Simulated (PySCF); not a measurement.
C4H3O (SMILES [c]1ccco1), doublet, at a GFN2-xTB geometry. Base run: PBE/6-31G* run with PySCF.

Input for PySCF:
```python
from pyscf import gto, scf, dft, solvent

mol = gto.M(
    atom='''
O    -0.00407297    0.07202035    1.17779240
C     0.01523432    1.11149462    0.36439717
C    -0.01720427   -1.02440881    0.38574577
C     0.01590251    0.77672463   -0.94435828
C    -0.00581900   -0.65162965   -0.92354072
H    -0.03380726   -1.98146239    0.86699691
H     0.02937772    1.41963845   -1.79726451
H    -0.01166803   -1.28742368   -1.78553519
''',
    basis='6-31g*',
    spin=1,
    verbose=4,
)

mf = dft.UKS(mol)
mf.xc = 'pbe'
mf.kernel()
```

The base run was repeated with changes; each row names its change, and settings that it needs were set with it.

| change | ΔE vs base (kJ/mol) | dipole (D) |
|---|---|---|
| base | 0.00 | 1.20 |
| model = IEF-PCM; solvent = dichloromethane; r_probe = 0.5 | -2.97 | 1.37 |
| model = IEF-PCM; solvent = chloroform | -6.47 | 1.46 |
| model = IEF-PCM; solvent = dichloromethane; vdw_scale = 1.4 | -4.36 | 1.42 |
| model = COSMO; solvent = dichloromethane | -7.83 | 1.50 |
| model = IEF-PCM; solvent = dichloromethane; lebedev_order = 11 | -7.47 | 1.50 |
| model = C-PCM; solvent = dichloromethane | -8.32 | 1.52 |
| model = IEF-PCM; solvent = n-hexane | -3.20 | 1.32 |
| model = SS(V)PE; solvent = dichloromethane | -7.68 | 1.50 |
| model = IEF-PCM; solvent = dichloromethane; vdw_scale = 1.0 | -14.91 | 1.63 |
| model = IEF-PCM; solvent = methanol | -9.02 | 1.56 |
| model = IEF-PCM; solvent = dichloromethane | -7.80 | 1.51 |

The base is the gas phase, so ΔE is the electrostatic part of solvation at a fixed geometry, without cavity and dispersion terms.

Open shells are given as the SCF converged; they aren't shown to be the lowest states, and a large step between rows can be another state.
